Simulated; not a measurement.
A set of 12 reactions (ligand exchange), with CCSD(T)/CBS values in kJ/mol:

```
                                                                      reaction      ΔE
`O[SiH](F)[O][GeH3]` + `N[SiH](O)F` → `O[Si@@H](F)N[Si@@H](O)F` + `[OH][GeH3]`    56.7
                      `[BH2][AlH][SbH2]` + NH₃ → `[NH2][SbH2]` + `[BH2][AlH2]`   100.8
                        `ClC[SiH2][SbH2]` + H₂Se → `ClC[SiH2][SeH]` + `[SbH3]`   -28.6
 `C[NH][Ge]([O]C)([O]C)[O]C` + `C[SeH]` → `C[O][Ge]([O]C)([O]C)[Se]C` + CH₃NH₂   -48.6
                         `O/[C]([AlH2])=C\Cl` + H–F → `[F][AlH2]` + `O/C=C\Cl`  -173.4
                                         `NB[SiH2]N` + H–F → `N[SiH2]BF` + NH₃     8.6
                 `O[SiH2]O[SiH](O)O` + `N=C=O` → `O=C=N[SiH2]O` + `O[SiH](O)O`    27.4
                                `CS[Si](F)(F)F` + H₂S → `F[Si](F)(F)S` + CH₃SH     3.2
                                     `NC[SiH](N)O` + NH₃ → `NC[SiH](N)N` + H₂O    54.4
                                `SB1N[SiH2]1` + H₂Te → `[TeH]B1N[SiH2]1` + H₂S     4.2
                        `[F][Ga]([Cl])[Cl]` + HCl → `[Cl][Ga]([Cl])[Cl]` + H–F   -38.8
                              `O=C=[N][GeH3]` + `BN` → `B[NH][GeH3]` + `N=C=O`    41.8
```

Calculated with an electronic-structure code (gas phase, PBE0-D4/def2-TZVP geometries, no zero-point term in ΔE). CBS: MP2 limit from def2 TZ/QZ plus the TZ coupled-cluster correction, frozen cores. This one scheme is used for every species. Double bonds are as drawn, so ΔE can hold a change between cis and trans. Functionals use def2-TZVPP. B3LYP here is the variant with VWN-RPA as its local correlation; programs differ in this. def2 core potentials past Kr. For Ga, Ge, Sb, Se, Te outer-core shells are correlated without core-valence functions, which leaves a few kJ/mol of doubt a bond. Scalar relativity is left out up to krypton. One conformer a species, not always the lowest.

Problem. Give the mean, mean absolute and largest difference (level minus CCSD(T)/CBS, kJ/mol) for: PBE-D4, r2SCAN-D4, PBE0-D4, B3LYP-D4, ωB97X-V, PBE, MP2/def2-TZVPP, SCS-MP2/def2-TZVPP, CCSD/def2-TZVPP, HF/def2-QZVPP, MP2/def2-QZVPP, SCS-MP2/def2-QZVPP, MP2/CBS(def2), CCSD/CBS(def2). (Best estimate.)

Solution. The program gave:
```csv
level,mean,mean absolute,largest
PBE-D4,0.6,5.1,-10.3
r2SCAN-D4,0.5,3.4,9.1
PBE0-D4,0.8,3.6,8.0
B3LYP-D4,0.2,3.5,9.3
ωB97X-V,0.0,4.9,-10.5
PBE,0.2,4.4,9.8
MP2/def2-TZVPP,0.1,1.6,-3.7
SCS-MP2/def2-TZVPP,-0.4,4.3,-9.0
CCSD/def2-TZVPP,0.5,4.1,7.6
HF/def2-QZVPP,-1.1,14.1,-26.1
MP2/def2-QZVPP,-0.3,1.7,-3.5
SCS-MP2/def2-QZVPP,-0.7,3.5,-8.1
MP2/CBS(def2),-0.6,2.4,-5.8
CCSD/CBS(def2),-0.2,1.9,-4.7
```

The largest T1 diagnostic in the set is 0.018, for `N=C=O` (customary mark 0.02).

CCSD(T)/CBS is a level of theory with its own doubt, and the functionals carry their triple-zeta basis error, so these figures describe this set and don't rank the functionals.

Wall-clock times of runs on species here (2 to 22 atoms): PBE-D4/def2-TZVPP single point (42 runs), 0.2 to 16 s each on 2 to 6 threads, plus one NVIDIA H100 GPU for 4 of the runs; B3LYP-D4/def2-TZVPP single point (42 runs), 0.25 to 14 s each on 2 to 6 threads, plus one NVIDIA H100 GPU for 4 of the runs; wB97X-V/def2-TZVPP single point (42 runs), 0.4 to 14 s each on 2 to 6 threads, plus one NVIDIA H100 GPU for 4 of the runs; CCSD(T)/def2-QZVPP single point (17 runs), 0.75 s to 3.7 min each on 2 to 4 threads, plus one NVIDIA H100 GPU for 3 of the runs; CCSD(T)/def2-TZVPP single point (42 runs), 0.25 s to 5.9 min each on 2 to 6 threads, plus one NVIDIA H100 GPU for 7 of the runs; PBE0-D4/def2-TZVP vibrational analysis (34 runs), 0.8 s to 3.5 min each on 2 to 4 threads. They ran on various AMD EPYC, Arm Neoverse and Intel Xeon processors (where recorded). Some hosts and some GPUs were shared with other jobs. The program was a development build.
